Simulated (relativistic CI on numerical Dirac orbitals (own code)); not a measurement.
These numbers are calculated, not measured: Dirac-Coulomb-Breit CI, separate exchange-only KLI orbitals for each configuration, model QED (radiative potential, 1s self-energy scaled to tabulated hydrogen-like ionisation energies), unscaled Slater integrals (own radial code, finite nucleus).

The strongest absorption lines from the ground level of an ion, among the configurations computed and to levels below about 576 eV (vacuum wavelength in nm, gf): 2.3376 (0.018), 2.6718 (0.41), 2.7774 (6.6), 2.8997 (1.5), 3.2311 (1.2e-05), 3.7239 (6.5e-06), 3.7421 (1.4e-05), 3.8017 (6.4e-06).

Problem. Which ion is it?
A. No⁴⁶⁺
B. Ds⁵²⁺
C. No⁴⁴⁺
D. No⁴²⁺

Solution. C. No⁴⁴⁺ has 58 electrons and the ground level 4s2.4p6.4d10.4f12 3H_6; the strongest line goes to 4s2.4p6.4d9.4f13 3G°_5. The pattern of lines fixes the number of electrons, and along that sequence the line energies rise steadily with the charge (about as its square where n changes within one kind of shell, about linearly where n is kept but much faster in heavy ions where fine structure, which grows about as Z⁴, sets the gap, and irregularly where shells cross), which fixes Z. Configurations outside the model, such as inner-shell arrays, can give stronger lines. At this charge energies of transitions that change n are usually good to better than 1 %, and those within a shell (Δn = 0) to a few per cent.

LS names give the leading component of a level, which can be under half, so a name can repeat, a term be missing and a line seem to break the LS rules.

Cost: the calculation behind this took 6.1 s (wall time) on one thread (processor not recorded).
